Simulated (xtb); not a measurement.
GeI3, charge +1, singlet, from a rough starting geometry (a state made from the parent by changing its charge); GFN2-xTB run with xtb.

Here is a job for xtb.
```
$ xtb mol.xyz --gfn 2 --chrg 1 --opt vtight --json

# file mol.xyz
4

I      2.27867338    -0.94776304     0.05994651
Ge     0.00106477     0.02832759    -0.00400659
I     -1.98117233    -1.48597832    -0.00355765
I     -0.32405483     2.43890408    -0.02977115
```

The log (banner, timings and long lists left out):

```
   ID    Z sym.   atoms
    1   53 I      1, 3, 4
    2   32 Ge     2

           -------------------------------------------------
          |                Calculation Setup                |
           -------------------------------------------------

           -------------------------------------------------
          |                 G F N 2 - x T B                 |
           -------------------------------------------------

          ...................................................
          :                      SETUP                      :
          :.................................................:
          :  # basis functions                  40          :
          :  # atomic orbitals                  36          :
          :  # shells                           12          :
          :  # electrons                        24          :
          :  max. iterations                   250          :
          :  Hamiltonian                  GFN2-xTB          :
          :  restarted?                      false          :
          :  GBSA solvation                  false          :
          :  PC potential                    false          :
          :  electronic temp.          300.0000000     K    :
          :  accuracy                    1.0000000          :
          :  -> integral cutoff          0.2500000E+02      :
          :  -> integral neglect         0.1000000E-07      :
          :  -> SCF convergence          0.1000000E-05 Eh   :
          :  -> wf. convergence          0.1000000E-03 e    :
          :  Broyden damping             0.4000000          :
          :  net charge                          1          :
          :  unpaired electrons                  0          :
          ...................................................

 iter      E             dE          RMSdq      gap      omega  full diag
   1    -12.5225854 -0.125226E+02  0.387E+01    2.28       0.0  T
   2    -10.8826133  0.163997E+01  0.286E+01    4.06       1.0  T
   3    -11.0232737 -0.140660E+00  0.384E+01    1.77       1.0  T
   4    -13.0342490 -0.201098E+01  0.858E+00    2.48       1.0  T
   5    -13.0522766 -0.180275E-01  0.793E+00    2.37       1.0  T
   6    -13.0453293  0.694725E-02  0.604E+00    2.28       1.0  T
   7    -13.0524626 -0.713328E-02  0.585E-01    2.27       1.0  T
   8    -13.0530191 -0.556527E-03  0.681E-01    2.28       1.0  T
   9    -13.0529107  0.108450E-03  0.218E-01    2.29       1.0  T
[...]
         :: total energy             -13.030112964662 Eh    ::
 * total energy  :   -13.0301130 Eh     change       -0.9487522E-11 Eh
 * total energy  :   -13.0260595 Eh     change        0.4053476E-02 Eh
 * total energy  :   -13.0301542 Eh     change       -0.4094737E-02 Eh
 * total energy  :   -13.0248680 Eh     change        0.5286240E-02 Eh
 * total energy  :   -13.0308260 Eh     change       -0.5958056E-02 Eh
 * total energy  :   -13.0290012 Eh     change        0.1824858E-02 Eh
 * total energy  :   -13.0311968 Eh     change       -0.2195607E-02 Eh
 * total energy  :   -13.0312404 Eh     change       -0.4356128E-04 Eh
 * total energy  :   -13.0312445 Eh     change       -0.4149080E-05 Eh
 * total energy  :   -13.0312463 Eh     change       -0.1779164E-05 Eh
 * total energy  :   -13.0312463 Eh     change       -0.1595970E-08 Eh
   *** GEOMETRY OPTIMIZATION CONVERGED AFTER 11 ITERATIONS ***
         :: total energy             -13.031246283372 Eh    ::
[...]
       ...                                ...                  ...
        36                          1.8235131              49.6203
      -------------------------------------------------------------
                  HL-Gap            0.0770610 Eh            2.0969 eV
             Fermi-level           -0.6013438 Eh          -16.3634 eV

     #   Z          covCN         q      C6AA      α(0)
     1  53 I        0.895     0.200   357.508    32.640
     2  32 Ge       2.641     0.400   211.769    28.411
     3  53 I        0.895     0.200   357.513    32.641
     4  53 I        0.895     0.200   357.513    32.641

 Mol. C6AA /au·bohr⁶  :       5068.448807
 Mol. C8AA /au·bohr⁸  :     465795.435393
 Mol. α(0) /au        :        126.332150

Wiberg/Mayer (AO) data.
largest (>0.10) Wiberg bond orders for each atom

 ---------------------------------------------------------------------------
     #   Z sym  total        # sym  WBO       # sym  WBO       # sym  WBO
 ---------------------------------------------------------------------------
     1  53 I    1.607 --     2 Ge   1.175     4 I    0.216     3 I    0.216
     2  32 Ge   3.525 --     1 I    1.175     3 I    1.175     4 I    1.175
     3  53 I    1.607 --     2 Ge   1.175     1 I    0.216     4 I    0.216
     4  53 I    1.607 --     2 Ge   1.175     1 I    0.216     3 I    0.216
 ---------------------------------------------------------------------------

Topologies differ in total number of bonds
Writing topology from bond orders to xtbtopo.mol

molecular dipole:
                 x           y           z       tot (Debye)
 q only:       -0.012       0.016       0.011
   full:       -0.011       0.015       0.010       0.054
molecular quadrupole (traceless):
                xx          xy          yy          xz          yz          zz
 q only:        3.341      -0.001       3.337       0.167      -0.136      -6.678
  q+dip:       -0.471      -0.003      -0.474      -0.024       0.020       0.946
   full:       -1.468      -0.004      -1.471      -0.074       0.060       2.939

optimized geometry written to: xtbopt.xyz

           -------------------------------------------------
          | TOTAL ENERGY              -13.031246283372 Eh   |
          | GRADIENT NORM               0.000054822211 Eh/α |
          | HOMO-LUMO GAP               2.096936090353 eV   |
           -------------------------------------------------

normal termination of xtb
```
